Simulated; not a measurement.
All-electron atom: the palladium ion Pd+ in [Kr] 4d8 5s1 (not the ground configuration).

Method: scalar-relativistic Kohn-Sham, BLYP, spin-polarised, spherical densities, finite nucleus; open shells are filled with parallel spins first (spin-orbit coupling, left out, can overturn this in heavy ions); Fermi nuclear charge, rms radius 4.5318 fm; computed with a radial shooting solver on a logarithmic mesh with Libxc functionals.

Energy parts (Ry):
total: -10091.82003
kinetic: 10467.95904
electron-nucleus: -24334.90623
Hartree: 4063.00037
exchange-correlation: -287.87321

Orbitals (lengths in bohr, moments of r in powers of bohr; <r^-3> diverges for s and p1/2):
| orbital | occ. | eigenvalue (Ry) | <r^-3> |
|---|---|---|---|
| 1s up | 1 | -1777.570 | - |
| 1s down | 1 | -1777.568 | - |
| 2s up | 1 | -260.5427 | - |
| 2s down | 1 | -260.5164 | - |
| 2p up | 3 | -233.7389 | 3505 |
| 2p down | 3 | -233.7186 | 3506 |
| 3s up | 1 | -47.90629 | - |
| 3s down | 1 | -47.89138 | - |
| 3p up | 3 | -39.09940 | 618.3 |
| 3p down | 3 | -39.08267 | 618.2 |
| 3d up | 5 | -25.10545 | 84.17 |
| 3d down | 5 | -25.08079 | 84.16 |
| 4s up | 1 | -7.45439 | - |
| 4s down | 1 | -7.34557 | - |
| 4p up | 3 | -4.92726 | 100.9 |
| 4p down | 3 | -4.81416 | 101.4 |
| 4d up | 5 | -1.35829 | 7.986 |
| 4d down | 3 | -1.24351 | 7.969 |
| 5s up | 1 | -0.95315 | - |
| 5s down | 0 | -0.87541 | - |

The highest occupied level is 5s up at -12.968 eV. Spin moment in Bohr magnetons: 3. The density falls to 0.001 e/bohr^3 at r = 3.98 bohr. The spin density at the nucleus is 21.76 e/bohr^3 (1s 0.06, 2s -0.63, 3s 0.27, 4s -1.10, 5s 23.14).

The run behind this took 0.31 s on one thread (processor not recorded).
